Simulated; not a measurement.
All-electron atom: Bk+ in [Rn] 5f9 7s1 (the NIST ground configuration).

All-electron calculation, scalar-relativistic Kohn-Sham, Slater X-alpha with alpha = 0.558, spin-polarised, spherical densities, finite nucleus; open shells are filled with parallel spins first (spin-orbit coupling, left out, can overturn this in heavy ions); Fermi nuclear charge, rms radius 5.82 fm (estimated from 0.836 A^(1/3) + 0.57 fm). Program: a radial shooting solver on a logarithmic mesh with Libxc functionals.

Energy parts (hartree):
| part | energy |
|---|---|
| total | -31940.9928 |
| kinetic | 38408.8973 |
| electron-nucleus | -81705.1640 |
| Hartree | 11767.6368 |
| exchange | -412.3628 |

Orbitals (lengths in bohr, moments of r in powers of bohr; <r^-3> diverges for s and p1/2):
1s up: occ. 1; eigenvalue (hartree) -4842.748; <r> 0.01262; <1/r> 135.0
1s down: occ. 1; eigenvalue (hartree) -4842.748; <r> 0.01262; <1/r> 135.0
2s up: occ. 1; eigenvalue (hartree) -923.4599; <r> 0.05293; <1/r> 31.87
2s down: occ. 1; eigenvalue (hartree) -923.4588; <r> 0.05293; <1/r> 31.87
2p up: occ. 3; eigenvalue (hartree) -752.6401; <r> 0.05006; <r^-3> 59460; <1/r> 25.83
2p down: occ. 3; eigenvalue (hartree) -752.6390; <r> 0.05006; <r^-3> 59460; <1/r> 25.83
3s up: occ. 1; eigenvalue (hartree) -236.8480; <r> 0.1368; <1/r> 11.68
3s down: occ. 1; eigenvalue (hartree) -236.8304; <r> 0.1368; <1/r> 11.68
3p up: occ. 3; eigenvalue (hartree) -190.0366; <r> 0.1422; <r^-3> 14710; <1/r> 10.00
3p down: occ. 3; eigenvalue (hartree) -190.0182; <r> 0.1422; <r^-3> 14710; <1/r> 10.00
3d up: occ. 5; eigenvalue (hartree) -152.4968; <r> 0.1297; <r^-3> 1554; <1/r> 9.220
3d down: occ. 5; eigenvalue (hartree) -152.4819; <r> 0.1297; <r^-3> 1554; <1/r> 9.220
4s up: occ. 1; eigenvalue (hartree) -62.07758; <r> 0.2947; <1/r> 5.116
4s down: occ. 1; eigenvalue (hartree) -62.06421; <r> 0.2947; <1/r> 5.116
4p up: occ. 3; eigenvalue (hartree) -46.83066; <r> 0.3198; <r^-3> 3971; <1/r> 4.434
4p down: occ. 3; eigenvalue (hartree) -46.81816; <r> 0.3198; <r^-3> 3970; <1/r> 4.434
4d up: occ. 5; eigenvalue (hartree) -32.58482; <r> 0.3310; <r^-3> 386.0; <1/r> 4.002
4d down: occ. 5; eigenvalue (hartree) -32.57101; <r> 0.3310; <r^-3> 386.0; <1/r> 4.002
4f up: occ. 7; eigenvalue (hartree) -17.89456; <r> 0.3229; <r^-3> 87.99; <1/r> 3.663
4f down: occ. 7; eigenvalue (hartree) -17.87546; <r> 0.3228; <r^-3> 88.00; <1/r> 3.663
5s up: occ. 1; eigenvalue (hartree) -14.19412; <r> 0.6029; <1/r> 2.351
5s down: occ. 1; eigenvalue (hartree) -14.13343; <r> 0.6021; <1/r> 2.355
5p up: occ. 3; eigenvalue (hartree) -9.35173; <r> 0.6823; <r^-3> 999.9; <1/r> 2.008
5p down: occ. 3; eigenvalue (hartree) -9.27533; <r> 0.6811; <r^-3> 1005; <1/r> 2.013
5d up: occ. 5; eigenvalue (hartree) -4.57185; <r> 0.7939; <r^-3> 80.49; <1/r> 1.676
5d down: occ. 5; eigenvalue (hartree) -4.48171; <r> 0.7924; <r^-3> 81.04; <1/r> 1.681
5f up: occ. 7; eigenvalue (hartree) -0.29350; <r> 1.274; <r^-3> 8.463; <1/r> 1.075
5f down: occ. 2; eigenvalue (hartree) -0.20275; <r> 1.307; <r^-3> 8.283; <1/r> 1.060
6s up: occ. 1; eigenvalue (hartree) -2.16570; <r> 1.333; <1/r> 0.9936
6s down: occ. 1; eigenvalue (hartree) -2.07594; <r> 1.340; <1/r> 0.9877
6p up: occ. 3; eigenvalue (hartree) -1.04810; <r> 1.696; <r^-3> 148.5; <1/r> 0.7631
6p down: occ. 3; eigenvalue (hartree) -0.97574; <r> 1.710; <r^-3> 144.1; <1/r> 0.7552
7s up: occ. 1; eigenvalue (hartree) -0.31527; <r> 3.706; <1/r> 0.3348
7s down: occ. 0; eigenvalue (hartree) -0.25854; <r> 3.788; <1/r> 0.3302

The highest occupied level is 5f down at -5.517 eV. The configuration is held as typed, so some empty levels lie below it. The spin density at the nucleus is 213.7 e/bohr^3 (1s 0.6, 2s -2.6, 3s -12.0, 4s 8.5, 5s -51.5, 6s 35.8, 7s 234.8).

Timing: the calculation behind this took 0.33 s of wall time on one thread (processor not recorded).
